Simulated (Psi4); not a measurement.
C₄H₉Cl, triplet, at the geometry of the source list (a higher spin typed on purpose: for a closed-shell molecule this is an excited state). Base run: MP2/STO-3G run with Psi4.

Psi4 was given this input:
```
memory 2 GB

molecule {
0 3
  C    -0.29870000    1.42610000   -0.00900000
  C     0.03130000   -0.01950000    0.33420000
  C     1.35980000   -0.44630000   -0.27350000
  C    -1.09450000   -0.95900000   -0.07370000
  Cl    0.19950000   -0.12440000    2.13160000
  H    -0.40810000    1.53000000   -1.08640000
  H    -1.22760000    1.72970000    0.46690000
  H     0.49440000    2.08950000    0.32670000
  H     2.16100000    0.20780000    0.06090000
  H     1.60270000   -1.46570000    0.01550000
  H     1.29810000   -0.39630000   -1.35850000
  H    -1.22680000   -0.92380000   -1.15290000
  H    -2.02740000   -0.66720000    0.40190000
  H    -0.86380000   -1.98090000    0.21630000
}

set basis sto-3g
set reference uhf

energy('mp2')
print_variables()
```

The base run was repeated with changes; each row names its change, and settings that it needs were set with it.

| change | ΔE vs base (eV) | SCF-reference <S^2> | SCF cycles |
|---|---|---|---|
| base | 0.00 | 2.008 | 19 |
| charge = 1; multiplicity = 2 | 0.26 | 0.752 | 18 |
| charge = 0; multiplicity = 1 | -8.66 | 0.000 | 9 |
| charge = 2; multiplicity = 3 | 17.34 | 2.005 | 24 |
| charge = 0; multiplicity = 7 | … | … | 84 |
| charge = 0; multiplicity = 5 | 17.32 | 6.008 | 73 |
| charge = -1; multiplicity = 2 | 0.25 | 0.758 | 13 |
| charge = 1; multiplicity = 4 | … | … | 17 |

Question: What belongs in the gaps?

Answer: 
- charge = 0; multiplicity = 7, ΔE vs base (eV): 33.03
- charge = 0; multiplicity = 7, SCF-reference <S^2>: 12.015
- charge = 1; multiplicity = 4, ΔE vs base (eV): 9.32
- charge = 1; multiplicity = 4, SCF-reference <S^2>: 3.752

Open shells are given as the SCF converged; they aren't shown to be the lowest states, and a large step between rows can be another state.

All states are at the same geometry, so the differences are vertical. Another spin state of an ion may lie lower. Anions depend strongly on diffuse functions, and one that lies above the neutral species isn't bound at this level. A row whose <S^2> is well above S(S+1) is a mixture of spin states.
